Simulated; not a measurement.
Bk77+, configuration [Ar] 3d2.

All-electron calculation, scalar-relativistic Kohn-Sham, PBEsol, spin-unpolarised, spherical densities, point nucleus. Program: a radial shooting solver on a logarithmic mesh with Libxc functionals.

Energy parts (eV):
part                       energy
total                  -677121.52
kinetic                 852997.01
electron-nucleus      -1588552.11
Hartree                  65634.44
exchange-correlation     -7200.87

Orbitals (lengths in bohr, moments of r in powers of bohr; <r^-3> diverges for s and p1/2; r(max) is where P^2 peaks):
orbital  occ.  eigenvalue (eV)    r(max)  <1/r>  <r^-3>
1s          2        -138968.3  0.007336  136.1       -
2s          2        -31732.51   0.04424  32.27       -
2p          6        -27025.14   0.03842  26.02   60600
3s          2        -12262.35    0.1225  12.45       -
3p          6        -10927.34    0.1253  10.71   17050
3d          2        -10035.38    0.1010  9.879    1846
4s          0        -6364.386    0.2493  6.364       -
4p          0        -5837.826    0.2604  5.687    6723

The highest occupied level is 3d at -10035.4 eV. The density falls to 0.001 e/bohr^3 at r = 0.45 bohr. For comparison, the ionisation energy in NIST's Atomic Spectra Database is 10280 eV (theoretical). In exact Kohn-Sham theory the highest level is minus the ionisation energy, but local and semilocal functionals leave it too shallow, through self-interaction and a potential that decays too fast; potentials with the right tail come closer. Summed over all electrons, <r^2> = 0.2205 bohr^2, which gives a Langevin (diamagnetic) susceptibility term of -0.175 x 10^-6 cm^3/mol.

Beside tabulated values, note that spin-unpolarised runs miss the spin-polarisation part of the exchange energy of open shells, and scalar-relativistic runs lack spin-orbit coupling.

Timing: the calculation behind this took 0.11 s of wall time on one thread (processor not recorded).
